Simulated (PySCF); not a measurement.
## Substituent effects on chemical shifts

Parent skeleton `[Cl:1][SiH:2]1[CH2:3][CH2:4][SiH2:5][O:6]1`; one hydrogen on atom 3 is replaced by X. Hydrogens on one atom are averaged.

All values are calculated (PySCF): GFN2-xTB geometry, shieldings: GIAO PBE0/pcSseg-1. One averaged value for each set of equivalent atoms, non-relativistic, no solvent model, one computed conformer.

References, each an isolated molecule treated in the same way: HCl for ³⁵Cl; ²⁹Si, ¹³C, ¹H against TMS; H2O for ¹⁷O.

Q: Order these by the shift of H(C3), most shielded first.
A. X = CH3
B. X = OSiH3
C. X = propynyl
D. X = Cl

A: A (1.27 ppm), C (2.16 ppm), D (3.77 ppm), B (4.01 ppm).

Q: Order these by the shift of Si5, most shielded first.
A. X = OC2H5
B. X = OSiH3
C. X = Cl

A: B (-8.2 ppm), A (-5.9 ppm), C (-4.1 ppm).

Q: Order these by the shift of H(C4), most shielded first.
A. X = CH2SiH3
B. X = OC2H5
C. X = OSiH3

A: A (1.17 ppm), B (1.55 ppm), C (1.72 ppm).

Experimental scales use liquid or dissolved standards, which lie at an offset from isolated H2O (liquid H2O: subtract about 36 ppm).

Cost: 6 timed runs behind this (PBE0/pcSseg-1 NMR shielding; inputs of 13 to 20 atoms) took 51 to 71 s of wall time each (median 59 s), on one thread of Arm Neoverse N1 or Arm Neoverse V1. The hosts were shared, so the times are rough.
